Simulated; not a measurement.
Reaction (redistribution): `[BH2][Al]([NH2])[SiH3]` + `C[O][Sc]([NH2])[NH2]` → `[NH2][Sc]([NH2])[O][SiH3]` + `[BH2][Al]([CH3])[NH2]`

Gas-phase electronic energies from the program, PBE0-D4/def2-TZVP geometries. CBS: MP2 limit from def2 TZ/QZ plus the TZ coupled-cluster correction, frozen cores. For Sc outer-core shells are correlated without core-valence functions, which leaves a few kJ/mol of doubt a bond. Scalar relativity is left out up to krypton. One conformer a species, not always the lowest.

| species | HF/CBS(def2) energy (Eh) |
| --- | --- |
| `[BH2][Al]([NH2])[SiH3]` | -614.12670 |
| `C[O][Sc]([NH2])[NH2]` | -985.73177 |
| `[NH2][Sc]([NH2])[O][SiH3]` | -1236.86739 |
| `[BH2][Al]([CH3])[NH2]` | -363.07179 |

Work out ΔE.

ΔE = (-1236.86739) + (-363.07179) − (-614.12670) − (-985.73177) = -0.08071 Eh = -2.20 eV. CCSD(T)/CBS gives -2.07 eV.

Largest T1 diagnostic among the species: 0.015.

From BLYP to BHLYP (50 % exact exchange), in def2-TZVPP and without D4, ΔE moves by −0.21 eV. Leaving LDA and LC-ωPBE aside and taking each functional with its dispersion term where it has one, the values, not all of them listed here, spread over 0.36 eV, from BHLYP-D4 to PBE-D4.

Wall-clock times of runs on species here (11 to 12 atoms): PBE-D4/def2-TZVPP single point (4 runs), 2.7 to 6 s each; CCSD(T)/def2-TZVPP single point (4 runs), 3.4 to 12 min each. They ran on 2 to 4 threads of various AMD EPYC, Arm Neoverse and Intel Xeon processors. The hosts were shared, and the program was a development build.
